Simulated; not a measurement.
# Nudged elastic band run: ClH₇O₂SiSn

The input (input.yaml):

```yaml
crystal:
  periodic: [false, false, false]
  atoms:
    - { symbol: Sn, position_ang: [-0.496136, -0.312653, 0.070129] }
    - { symbol: Cl, position_ang: [-0.37417, -0.663942, 2.3809] }
    - { symbol: O, position_ang: [1.243881, 0.319649, -0.566733] }
    - { symbol: H, position_ang: [1.90267, -0.363187, -0.687239] }
    - { symbol: H, position_ang: [-1.689698, 0.794133, -0.356747] }
    - { symbol: O, position_ang: [-0.752889, -2.092355, -0.700918] }
    - { symbol: H, position_ang: [-0.817295, -2.798269, -0.059091] }
    - { symbol: Si, position_ang: [1.880621, 2.627724, 1.257587] }
    - { symbol: H, position_ang: [2.507834, 1.418052, 1.826037] }
    - { symbol: H, position_ang: [2.492555, 2.996917, -0.034314] }
    - { symbol: H, position_ang: [2.067479, 3.750485, 2.210795] }
    - { symbol: H, position_ang: [0.421046, 2.427245, 1.098694] }
basis:
  gaussian: { orbitals: def2-SVP }
hamiltonian:
  xc: { name: BHLYP }
  dispersion: d4
neb:
  order_check: false
  images: 7
  f_tol: 0.05
  max_iterations: 60
  final_atoms:
    - { symbol: Sn, position_ang: [0.37092668, 0.64120688, -0.32241961] }
    - { symbol: Cl, position_ang: [-0.61979236, 0.5106814, 3.1902507] }
    - { symbol: O, position_ang: [1.53396753, 0.01613312, -1.78952115] }
    - { symbol: H, position_ang: [1.12765781, -0.54073918, -2.45020429] }
    - { symbol: H, position_ang: [-1.14939263, 1.04147959, -0.99540773] }
    - { symbol: O, position_ang: [0.02282949, -1.0028464, 0.79512728] }
    - { symbol: H, position_ang: [-0.49020839, -1.71310244, 0.41359621] }
    - { symbol: Si, position_ang: [1.78851864, 2.17817181, 1.15478601] }
    - { symbol: H, position_ang: [2.4955116, 1.33631658, 2.1366257] }
    - { symbol: H, position_ang: [2.75619881, 2.85001519, 0.25909585] }
    - { symbol: H, position_ang: [0.91891696, 3.17915569, 1.79959258] }
    - { symbol: H, position_ang: [-0.36923614, -0.39267324, 2.24757844] }
  initial_path:
    images:
      - { positions_ang: [[-0.496136, -0.312653, 0.070129], [-0.37417, -0.663942, 2.3809], [1.243881, 0.319649, -0.566733], [1.90267, -0.363187, -0.687239], [-1.689698, 0.794133, -0.356747], [-0.752889, -2.092355, -0.700918], [-0.817295, -2.798269, -0.059091], [1.880621, 2.627724, 1.257587], [2.507834, 1.418052, 1.826037], [2.492555, 2.996917, -0.034314], [2.067479, 3.750485, 2.210795], [0.421046, 2.427245, 1.098694]] }
      - { positions_ang: [[-0.37217779, -0.2350821, 0.05344487], [-0.25361856, -0.52229614, 2.47558225], [1.38794753, 0.25901517, -0.60480365], [1.96689477, -0.48743979, -0.73578408], [-1.48813159, 0.94824296, -0.39090798], [-0.78987652, -1.97078551, -0.69320618], [-0.94068117, -2.62664849, -0.01880042], [1.76940826, 2.52696315, 1.1701408], [2.53157398, 1.50810145, 1.78526723], [2.33745736, 3.00281215, -0.08468499], [1.69613877, 3.57244915, 2.10024319], [0.54096295, 2.12846701, 1.38260896]] }
      - { positions_ang: [[-0.24821957, -0.1575112, 0.03676074], [-0.13306713, -0.38065029, 2.5702645], [1.53201406, 0.19838133, -0.6428743], [2.03111953, -0.61169258, -0.78432916], [-1.28656517, 1.10235291, -0.42506896], [-0.82686405, -1.84921603, -0.68549435], [-1.06406733, -2.45502798, 0.02149016], [1.65819553, 2.42620231, 1.08269459], [2.55531396, 1.5981509, 1.74449746], [2.18235972, 3.00870731, -0.13505598], [1.32479854, 3.39441329, 1.98969139], [0.66087991, 1.82968902, 1.66652392]] }
      - { positions_ang: [[-0.12426136, -0.0799403, 0.02007661], [-0.01251569, -0.23900443, 2.66494674], [1.6760806, 0.1377475, -0.68094495], [2.0953443, -0.73594536, -0.83287425], [-1.08499876, 1.25646287, -0.45922994], [-0.86385157, -1.72764654, -0.67778253], [-1.1874535, -2.28340747, 0.06178074], [1.54698279, 2.32544146, 0.99524839], [2.57905393, 1.68820035, 1.7037277], [2.02726208, 3.01460246, -0.18542697], [0.9534583, 3.21637744, 1.87913958], [0.78079686, 1.53091104, 1.95043888]] }
      - { positions_ang: [[-0.00030314, -0.0023694, 0.00339247], [0.10803575, -0.09735857, 2.75962899], [1.82014713, 0.07711366, -0.7190156], [2.15956907, -0.86019815, -0.88141933], [-0.88343234, 1.41057282, -0.49339093], [-0.90083909, -1.60607705, -0.6700707], [-1.31083967, -2.11178696, 0.10207132], [1.43577006, 2.22468061, 0.90780218], [2.60279391, 1.7782498, 1.66295793], [1.87216445, 3.02049762, -0.23579796], [0.58211807, 3.03834158, 1.76858778], [0.90071381, 1.23213305, 2.23435384]] }
      - { positions_ang: [[0.09250431, 0.15852467, -0.07806055], [-0.07392128, 0.05465142, 2.86728442], [1.74860223, 0.06186853, -0.98664199], [1.90159125, -0.78033341, -1.27361557], [-0.94992241, 1.31829951, -0.61889513], [-0.66992195, -1.45526939, -0.30377121], [-1.10568185, -2.01211583, 0.17995254], [1.5239572, 2.21305341, 0.96954814], [2.57597333, 1.66776649, 1.78137487], [2.09317304, 2.97787701, -0.11207451], [0.6663178, 3.07354511, 1.77633898], [0.58322632, 0.82593148, 2.23765999]] }
      - { positions_ang: [[0.18531177, 0.31941874, -0.15951357], [-0.25587831, 0.20666141, 2.97493985], [1.67705733, 0.04662339, -1.25426838], [1.64361344, -0.70046866, -1.66581181], [-1.01641248, 1.22602621, -0.74439933], [-0.4390048, -1.30446173, 0.06252829], [-0.90052403, -1.9124447, 0.25783377], [1.61214435, 2.20142621, 1.0312941], [2.54915276, 1.55728319, 1.89979181], [2.31418163, 2.9352564, 0.01164894], [0.75051752, 3.10874864, 1.78409018], [0.26573884, 0.4197299, 2.24096614]] }
      - { positions_ang: [[0.27811923, 0.48031281, -0.24096659], [-0.43783533, 0.35867141, 3.08259528], [1.60551243, 0.03137825, -1.52189476], [1.38563562, -0.62060392, -2.05800805], [-1.08290256, 1.1337529, -0.86990353], [-0.20808766, -1.15365406, 0.42882778], [-0.69536621, -1.81277357, 0.33571499], [1.70033149, 2.18979901, 1.09304005], [2.52233218, 1.44679988, 2.01820876], [2.53519022, 2.8926358, 0.1353724], [0.83471724, 3.14395216, 1.79184138], [-0.05174865, 0.01352833, 2.24427229]] }
      - { positions_ang: [[0.37092668, 0.64120688, -0.32241961], [-0.61979236, 0.5106814, 3.1902507], [1.53396753, 0.01613312, -1.78952115], [1.12765781, -0.54073918, -2.45020429], [-1.14939263, 1.04147959, -0.99540773], [0.02282949, -1.0028464, 0.79512728], [-0.49020839, -1.71310244, 0.41359621], [1.78851864, 2.17817181, 1.15478601], [2.4955116, 1.33631658, 2.1366257], [2.75619881, 2.85001519, 0.25909585], [0.91891696, 3.17915569, 1.79959258], [-0.36923614, -0.39267324, 2.24757844]] }
```

Run as:

```bash
$ dft run input.yaml --threads 4 --pin off --max-ram 5120MiB --backend cpu --events-out ev --progress --plain --runs-dir out
```

Output, in part (warnings, iteration lines, the closing report on the highest movable image, with atoms numbered from 0):

```
NEB end point (image 0): max|allowed force component| = 1.967e-2 eV/Å (the criterion of neb.relax_end_points is 1.000e-2)
NEB end point (image 8): max|allowed force component| = 2.449e-2 eV/Å (the criterion of neb.relax_end_points is 1.000e-2)
NEB iter   1: max|band force component| = 2.827e1 eV/Å  barrier→ = 8.7547 eV  barrier← = 8.3234 eV  Δτ_max = 0.2000 Å  (230 SCF iters)
NEB iter   2: max|band force component| = 1.429e1 eV/Å  barrier→ = 3.5921 eV  barrier← = 3.1608 eV  Δτ_max = 0.2000 Å  (216 SCF iters)
NEB iter   3: max|band force component| = 6.268e0 eV/Å  barrier→ = 2.8945 eV  barrier← = 2.4632 eV  Δτ_max = 0.2000 Å  (205 SCF iters)
NEB iter   4: max|band force component| = 1.700e0 eV/Å  barrier→ = 2.6197 eV  barrier← = 2.1884 eV  Δτ_max = 0.2000 Å  (208 SCF iters)
NEB iter   5: max|band force component| = 6.441e-1 eV/Å  barrier→ = 2.4096 eV  barrier← = 1.9783 eV  Δτ_max = 0.2000 Å  (201 SCF iters)
NEB iter   6: max|band force component| = 1.131e0 eV/Å  barrier→ = 2.3381 eV  barrier← = 1.9068 eV  Δτ_max = 0.1007 Å  (203 SCF iters)
NEB iter   7: max|band force component| = 6.050e-1 eV/Å  barrier→ = 2.3099 eV  barrier← = 1.8786 eV  Δτ_max = 0.2000 Å  (197 SCF iters)
NEB iter   8: max|band force component| = 1.145e0 eV/Å  barrier→ = 2.2853 eV  barrier← = 1.8540 eV  Δτ_max = 0.1017 Å  (201 SCF iters)
NEB iter   9: max|band force component| = 4.660e-1 eV/Å  barrier→ = 2.1450 eV  barrier← = 1.7137 eV  CI = image 4  Δτ_max = 0.1992 Å  (202 SCF iters)
NEB iter  10: max|band force component| = 6.911e-1 eV/Å  barrier→ = 2.0604 eV  barrier← = 1.6292 eV  CI = image 4  Δτ_max = 0.1988 Å  (203 SCF iters)
NEB iter  11: max|band force component| = 9.442e-1 eV/Å  barrier→ = 2.0531 eV  barrier← = 1.6219 eV  CI = image 4  Δτ_max = 0.1987 Å  (201 SCF iters)
NEB iter  12: max|band force component| = 1.119e0 eV/Å  barrier→ = 2.0854 eV  barrier← = 1.6541 eV  CI = image 4  Δτ_max = 0.1985 Å  (202 SCF iters)
NEB iter  13: max|band force component| = 1.584e0 eV/Å  barrier→ = 2.1840 eV  barrier← = 1.7527 eV  CI = image 4  Δτ_max = 0.2000 Å  (201 SCF iters)
NEB iter  14: max|band force component| = 7.562e-1 eV/Å  barrier→ = 2.4667 eV  barrier← = 2.0355 eV  CI = image 4  Δτ_max = 0.2000 Å  (202 SCF iters)
NEB iter  15: max|band force component| = 4.889e-1 eV/Å  barrier→ = 2.5277 eV  barrier← = 2.0965 eV  CI = image 4  Δτ_max = 0.1253 Å  (204 SCF iters)
NEB iter  16: max|band force component| = 1.350e-1 eV/Å  barrier→ = 2.4827 eV  barrier← = 2.0514 eV  CI = image 4  Δτ_max = 0.1575 Å  (196 SCF iters)
NEB iter  17: max|band force component| = 2.351e-1 eV/Å  barrier→ = 2.4646 eV  barrier← = 2.0333 eV  CI = image 4  Δτ_max = 0.0791 Å  (199 SCF iters)
NEB iter  18: max|band force component| = 1.745e-1 eV/Å  barrier→ = 2.4498 eV  barrier← = 2.0185 eV  CI = image 4  Δτ_max = 0.0788 Å  (191 SCF iters)
NEB iter  19: max|band force component| = 1.634e-1 eV/Å  barrier→ = 2.4354 eV  barrier← = 2.0041 eV  CI = image 4  Δτ_max = 0.0795 Å  (195 SCF iters)
NEB iter  20: max|band force component| = 2.023e-1 eV/Å  barrier→ = 2.4213 eV  barrier← = 1.9900 eV  CI = image 4  Δτ_max = 0.0395 Å  (195 SCF iters)
NEB iter  21: max|band force component| = 1.696e-1 eV/Å  barrier→ = 2.4145 eV  barrier← = 1.9832 eV  CI = image 4  Δτ_max = 0.0395 Å  (187 SCF iters)
NEB iter  22: max|band force component| = 9.510e-2 eV/Å  barrier→ = 2.4077 eV  barrier← = 1.9765 eV  CI = image 4  Δτ_max = 0.0395 Å  (186 SCF iters)
NEB iter  23: max|band force component| = 8.645e-2 eV/Å  barrier→ = 2.4011 eV  barrier← = 1.9698 eV  CI = image 4  Δτ_max = 0.0396 Å  (186 SCF iters)
NEB iter  24: max|band force component| = 7.874e-2 eV/Å  barrier→ = 2.3945 eV  barrier← = 1.9633 eV  CI = image 4  Δτ_max = 0.0395 Å  (187 SCF iters)
NEB iter  25: max|band force component| = 7.126e-2 eV/Å  barrier→ = 2.3882 eV  barrier← = 1.9570 eV  CI = image 4  Δτ_max = 0.0396 Å  (188 SCF iters)
NEB iter  26: max|band force component| = 6.840e-2 eV/Å  barrier→ = 2.3825 eV  barrier← = 1.9512 eV  CI = image 4  Δτ_max = 0.0395 Å  (186 SCF iters)
NEB iter  27: max|band force component| = 6.611e-2 eV/Å  barrier→ = 2.3773 eV  barrier← = 1.9461 eV  CI = image 4  Δτ_max = 0.0395 Å  (188 SCF iters)
NEB iter  28: max|band force component| = 6.240e-2 eV/Å  barrier→ = 2.3727 eV  barrier← = 1.9414 eV  CI = image 4  Δτ_max = 0.0395 Å  (188 SCF iters)
NEB iter  29: max|band force component| = 5.772e-2 eV/Å  barrier→ = 2.3686 eV  barrier← = 1.9374 eV  CI = image 4  Δτ_max = 0.0397 Å  (189 SCF iters)
NEB iter  30: max|band force component| = 5.321e-2 eV/Å  barrier→ = 2.3651 eV  barrier← = 1.9338 eV  CI = image 4  Δτ_max = 0.0395 Å  (188 SCF iters)
NEB iter  31: max|band force component| = 6.471e-2 eV/Å  barrier→ = 2.3621 eV  barrier← = 1.9308 eV  CI = image 4  Δτ_max = 0.0197 Å  (188 SCF iters)
NEB iter  32: max|band force component| = 7.368e-2 eV/Å  barrier→ = 2.3608 eV  barrier← = 1.9296 eV  CI = image 4  Δτ_max = 0.0099 Å  (192 SCF iters)
NEB iter  33: max|band force component| = 6.412e-2 eV/Å  barrier→ = 2.3602 eV  barrier← = 1.9290 eV  CI = image 4  Δτ_max = 0.0098 Å  (164 SCF iters)
NEB iter  34: max|band force component| = 4.848e-2 eV/Å  barrier→ = 2.3597 eV  barrier← = 1.9284 eV  CI = image 4  Δτ_max = 0.0000 Å  (346 SCF iters)
Total energy: -30425.19856991 eV, -1118.1054245038 hartree
Atom 0 at    -0.000977     0.230512    -0.200592 Å, force     0.004918    -0.030780    -0.008253 eV/Å
Atom 1 at    -1.240226     0.448940     2.314632 Å, force    -0.024369     0.005237    -0.000962 eV/Å
Atom 2 at     1.579041     0.309000    -1.382332 Å, force    -0.013438    -0.005304     0.004231 eV/Å
Atom 3 at     2.100933    -0.493027    -1.354936 Å, force     0.005772     0.010141    -0.001700 eV/Å
Atom 4 at    -1.305474     0.951549    -0.983978 Å, force     0.003873    -0.006693    -0.002309 eV/Å
Atom 5 at     0.068363    -1.662362     0.272319 Å, force     0.002775     0.036138     0.004055 eV/Å
Atom 6 at    -0.437659    -1.829399     1.068928 Å, force     0.000676    -0.004671     0.002495 eV/Å
Atom 7 at     1.627821     2.042127     1.215069 Å, force     0.000991    -0.002086    -0.003717 eV/Å
Atom 8 at     2.822518     1.201923     1.416482 Å, force     0.002579    -0.000615    -0.008081 eV/Å
Atom 9 at     1.746686     2.932525     0.044737 Å, force    -0.004532     0.003189     0.003780 eV/Å
Atom 10 at     1.317086     2.830787     2.426320 Å, force     0.008662    -0.007015     0.008848 eV/Å
Atom 11 at     0.107785     1.141224     1.602453 Å, force     0.012093     0.002459     0.001613 eV/Å
Dipole moment:     0.197810     0.193809    -0.148457 e Å
```

The run converged. A structure lower than the last end lies on the path between it and the top, so the climb from that side starts below the end, which may itself be a saddle point or a shallow side well. Neighbouring images differ by up to 1.5 eV, so the band resolves the path poorly. A vibrational analysis at the climbing image gives one clearly imaginary mode, 1213i cm⁻¹: a first-order saddle point. The orbitals stay closed-shell, which can raise the energy where a bond breaks towards radicals; this wasn't checked here.

Final band (atoms are numbered from 1 in the order of the input):

```tsv
image	path coordinate (Å)	energy (kcal/mol)	Sn1–Cl2 (Å)	Si8–H12 (Å)	Sn1–Si8 (Å)
0	0.00	0.0	2.34	1.48	3.96
1	1.13	0.7	2.34	1.48	4.04
2	2.25	6.3	2.36	1.47	3.75
3	3.38	18.7	2.43	1.49	3.31
4	4.50	54.4	2.81	1.81	2.82
5	5.97	22.4	3.41	2.68	2.58
6	7.45	14.3	3.68	3.28	2.56
7	8.92	9.6	3.79	3.58	2.57
8	10.38	9.9	3.65	3.53	2.56
```

Run time: 9.9 min on 4 threads of Arm Neoverse V2, with other jobs on the host, peak memory 0.36 GiB.
